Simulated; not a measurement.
Consider the ligand exchange at a Zn–O bond: `OC[O][Zn][Br]` + HBr → `[Br][Zn][Br]` + `OCO`.

Isolated molecules relaxed with PBE0-D4/def2-TZVP; ΔE leaves out vibrations. CCSD(T)/CBS adds triple-zeta CCSD(T) − MP2 to the extrapolated MP2 energy (def2 sets, frozen cores). This one scheme is used for every species. Functionals use def2-TZVPP. For Br outer-core shells are correlated without core-valence functions, which leaves a few kJ/mol of doubt a bond. Scalar relativity is left out up to krypton. Each species was taken in one conformer, which may not be the lowest. Close contacts that the SMILES don't draw, and that count in the energies: Zn···O 2.23 Å in `OC[O][Zn][Br]`.

`OC[O][Zn][Br]`:

```xyz
8

O     0.387    0.821    0.381
C    -0.947    0.457   -0.092
O    -0.938   -0.887   -0.263
Zn    0.804   -1.350    0.080
Br    2.758   -2.407    0.326
H     0.736    1.584   -0.089
H    -1.659    0.773    0.682
H    -1.140    1.009   -1.025
```

HBr:

Z-matrix (Å, degrees):
```
Br
H 1 1.420
```

`[Br][Zn][Br]`:

Cartesian coordinates in Å:
```
Br -0.931 0.129 -2.016
Zn -0.001 0.001 0.001
Br 0.932 -0.130 2.016
```

`OCO`:

Cartesian coordinates in Å:
```
O 0.015 -0.277 -1.187
C -0.183 -0.311 0.195
O 0.306 0.825 0.843
H -0.467 0.478 -1.536
H 0.318 -1.224 0.535
H -1.245 -0.357 0.456
H 1.255 0.867 0.693
```

| level | ΔE (kJ/mol) |
| --- | --- |
| PBE-D4 | -92.8 |
| HF/CBS(def2) | -116.3 |

Question: What does CCSD(T)/CBS give? (An estimate is asked.)

Answer: The calculation gave: -93.8 kJ/mol. The listed levels differ from it by 1.0, -22.5 kJ/mol.

Largest T1 diagnostic among the species: 0.013.

From PBE to PBE0 (25 % exact exchange), in def2-TZVPP and without D4, ΔE moves by −7.5 kJ/mol. In def2-TZVPP, CCSD(T) changes the Hartree–Fock value by +32.5 kJ/mol (the triples alone add +4.6 kJ/mol) and MP2 changes it by +29.4 kJ/mol. The D4 term adds +4.5 kJ/mol with B3LYP and +2.5 kJ/mol with PBE0; it sums over pairs of atoms, weighted by their polarisabilities, and B3LYP, whose exchange is more repulsive, gets the larger term.

B3LYP here is the variant with VWN-RPA as its local correlation; programs differ in this.

CCSD(T)/CBS has its own doubt, a few kJ/mol and more with outer-core shells, so smaller differences from it don't rank the levels.

Wall-clock times of runs on species here (2 to 8 atoms): PBE-D4/def2-TZVPP single point (4 runs), 0.55 to 3.9 s each on 2 to 4 threads; PBE0-D4/def2-TZVPP single point (4 runs), 0.5 to 6 s each on 2 to 4 threads; CCSD(T)/def2-TZVPP single point (2 runs), 0.89 to 12 s each on 2 threads; PBE0-D4/def2-TZVP relaxation (4 runs), 2.5 s to 2.1 min each on 2 to 4 threads; PBE0-D4/def2-TZVP vibrational analysis (3 runs), 3.5 s to 3.6 min each on 2 to 4 threads. They ran on AMD EPYC 7R13 or Arm Neoverse V1 (where recorded). Some hosts were shared with other jobs. The program was a development build.
